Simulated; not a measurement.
Species: Ac V. Configuration: [Hg] 6p5. Calculated with a radial shooting solver on a logarithmic mesh with Libxc functionals: non-relativistic Kohn-Sham, LDA (Slater exchange, Perdew-Wang correlation), spin-unpolarised, spherical densities, point nucleus; relativity is left out, which matters for an element this heavy.

Unscreened Slater integrals over Kohn-Sham orbitals (cm^-1).

integral    value
F0(6p,6p)  102560
F2(6p,6p)   56662
F0(6p,6s)  107310
G1(6p,6s)   74021
F0(6p,5d)  124680
F2(6p,5d)   41310
G1(6p,5d)   11504
G3(6p,5d)   11378
F0(6p,5p)  126760
F2(6p,5p)   36938
G0(6p,5p)  6482.0
G2(6p,5p)  8981.4
F0(6s,6s)  113070
F0(6s,5d)  135260
G2(6s,5d)   16344
F0(6s,5p)  137840
G1(6s,5p)   10441
F0(5d,5d)  207850
F2(5d,5d)  110470
F4(5d,5d)   75182
F0(5d,5p)  219760
F2(5d,5p)  116390
G1(5d,5p)  147390
G3(5d,5p)   93028
F0(5p,5p)  234380
F2(5p,5p)  126840

Derived for the open shells (J is the average intra-shell exchange parameter used in DFT+U). 6p: J = F2/5 = 11330 cm^-1.

Run time: the calculation behind this needed 0.16 s on one thread (processor not recorded).
